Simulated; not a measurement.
Ideal-gas functions of CH3BOSe (`BC(O)=[Se]`) at 298.15 K and 1 bar, from a frequency run at PBE0-D4/def2-TZVP.

Molar mass 120.81 g/mol, point group Cs (symmetry number 1), electronic degeneracy 1, moments of inertia 51.684, 135.697, 182.996 u Å². Harmonic wavenumbers (cm⁻¹, unscaled): 264, 304, 349, 606, 615, 700, 831, 873, 955, 1160, 1333, 1494, 2569, 2652, 3761.

Use S(trans) = R[1.5 ln M + 2.5 ln T − 1.1517]; rotational temperatures θ = 24.2544 K / I; S(rot) = R[ln(√π/σ · √(T³/θAθBθC)) + 1.5]; for each mode x = 1.438777 ν̃/T, S = R[x/(eˣ − 1) − ln(1 − e⁻ˣ)] and H = RT x/(eˣ − 1); 1 cm⁻¹ = 0.0119627 kJ/mol; R = 8.31446 J/(mol·K).

Task: By hand: the entropy, in J/(mol·K).

Result: Translation 168.6. Rotation: θ = 0.4693, 0.1787, 0.1325 K, giving 107.0. Vibration, mode by mode: 6.84, 5.84, 4.90, 1.84, 1.78, 1.28, 0.77, 0.65, 0.47, 0.20, 0.10, 0.05, 0.00, 0.00, 0.00, in all 24.7. Electronic 0.0. Sum 300.3 J/(mol·K).

Task: By hand: H − E and G − E in kJ/mol, counted from the electronic energy.

Result: Zero-point energy ½ × 18466 × 0.0119627 = 110.5; thermal vibration 4.9; translation, rotation and pV give 4 RT = 9.9. H − E = 125.3 kJ/mol, and G − E = 125.3 − 298.15 × 300.3/1000 = 35.8 kJ/mol.

Vibration gives 8 % of the entropy. The sum counts one conformer and one mirror image; others add a mixing term.

Wall times of runs on this molecule (7 atoms): PBE0-D4/def2-TZVP relaxation, 27 s; PBE0-D4/def2-TZVP vibrational analysis, 1.9 min. They ran on 2 threads of Arm Neoverse V1. The hosts were shared, and the program was a development build.
